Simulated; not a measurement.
`[BH2][GaH][SiH2]C` + `O=C[SeH]` → `B[Se]C=O` + `C[SiH2][GaH2]`  (cleavage of the B–Ga bond)

Program: an electronic-structure code. Geometries: PBE0-D4/def2-TZVP. ΔE: electronic, gas phase. CBS: MP2 limit from def2 TZ/QZ plus the TZ coupled-cluster correction, frozen cores. Functionals use def2-TZVPP. For Ga, Se outer-core shells are correlated without core-valence functions, which leaves a few kJ/mol of doubt a bond. Scalar relativity is left out up to krypton. One conformer a species, not always the lowest.

`[BH2][GaH][SiH2]C`:

Z-matrix (Å, degrees):
```
Si
Ga 1 2.424
C 1 1.881 2 114.2
H 1 1.493 2 110.6 3 124.0
H 1 1.496 2 107.0 3 -121.1
B 2 2.059 1 123.0 3 -162.9
H 2 1.581 1 115.9 3 18.3
H 3 1.092 1 110.9 2 -177.6
H 3 1.092 1 110.8 2 62.3
H 3 1.092 1 110.6 2 -57.3
H 6 1.199 2 122.2 1 -87.3
H 6 1.199 2 121.9 1 90.5
```

`O=C[SeH]`:

Cartesian coordinates in Å:
```
O -1.048 1.044 0.988
C -0.511 0.345 0.190
Se 1.271 -0.348 0.432
H -0.973 0.026 -0.762
H 1.261 -1.066 -0.849
```

`B[Se]C=O`:

```xyz
7

B     0.675   -1.216    0.313
Se   -0.967   -0.395    0.797
C    -0.737    1.225   -0.282
O    -1.530    2.102   -0.328
H     0.935   -2.278    0.779
H     1.400   -0.644   -0.445
H     0.223    1.205   -0.833
```

`C[SiH2][GaH2]`:

Z-matrix (Å, degrees):
```
C
Si 1 1.880
H 1 1.092 2 110.8
H 1 1.092 2 111.0 3 120.2
H 1 1.092 2 110.8 3 -119.6
Ga 2 2.414 1 114.4 3 59.8
H 2 1.494 1 109.6 3 -178.2
H 2 1.494 1 109.6 3 -62.2
H 6 1.575 2 120.8 1 -179.9
H 6 1.577 2 122.1 1 0.1
```

```csv
level,ΔE (kJ/mol)
PBE-D4,-96.9
ωB97M-V,-102.0
B2PLYP,-102.3
r2SCAN,-99.3
```

**Question.** What does CCSD(T)/CBS give? (Best estimate.)

**Answer.** The program gave: -101.1 kJ/mol. The listed levels differ from it by 4.2, -0.9, -1.2, 1.8 kJ/mol.

Largest T1 diagnostic among the species: 0.016.

From BLYP to BHLYP (50 % exact exchange), in def2-TZVPP and without D4, ΔE moves by −6.8 kJ/mol. Leaving LDA and LC-ωPBE aside and taking each functional with its dispersion term where it has one, the values, not all of them listed here, spread over 9.1 kJ/mol, from PBE-QIDH to BLYP-D4. LDA lies −5.3 kJ/mol from PBE without D4. At CCSD(T), def2-SVP lies −6.9 kJ/mol from the extrapolated value and def2-TZVPP −1.7 kJ/mol.

CCSD(T)/CBS has its own doubt, a few kJ/mol and more with outer-core shells, so smaller differences from it don't rank the levels.

Wall-clock times of runs on species here (5 to 12 atoms): BLYP-D4/def2-TZVPP single point (4 runs), 1.4 to 3.2 s each; LC-wPBE/def2-TZVPP single point (4 runs), 2 to 4 s each; CCSD(T)/def2-SVP single point (4 runs), 3.1 to 6.5 s each; B97M-V/def2-TZVPP single point (4 runs), 4.5 to 16 s each; PBE0-D4/def2-TZVP relaxation (4 runs), 23 s to 2.5 min each; PBE0-D4/def2-TZVP vibrational analysis (4 runs), 69 s to 3 min each. They ran on 2 to 4 threads of various Arm Neoverse and Intel Xeon processors. The hosts were shared with other jobs. The program was a development build.
